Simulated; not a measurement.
Species: neutral curium. Configuration: [Rn] 5f7 7s2 7d1 (not the ground configuration). Calculated with a radial shooting solver on a logarithmic mesh with Libxc functionals: scalar-relativistic Kohn-Sham, PBE, spin-polarised, spherical densities, finite nucleus; open shells are filled with parallel spins first (spin-orbit coupling, left out, can overturn this in heavy ions); Fermi nuclear charge, rms radius 5.8153 fm.

X-ray form factor f0, the Fourier transform of the density (f0(0) = 96):

sin(theta)/lambda (1/angstrom)  f0 (electrons)
0.05                                    93.622
0.1                                     90.137
0.15                                    85.734
0.2                                     81.090
0.25                                    76.499
0.3                                     72.102
0.4                                     64.253
0.5                                     57.772
0.6                                     52.388
0.8                                     43.837
1                                       37.345
1.25                                    31.096
1.5                                     26.088
2                                       18.853

Run time: the calculation behind this needed 0.45 s on one thread (processor not recorded).
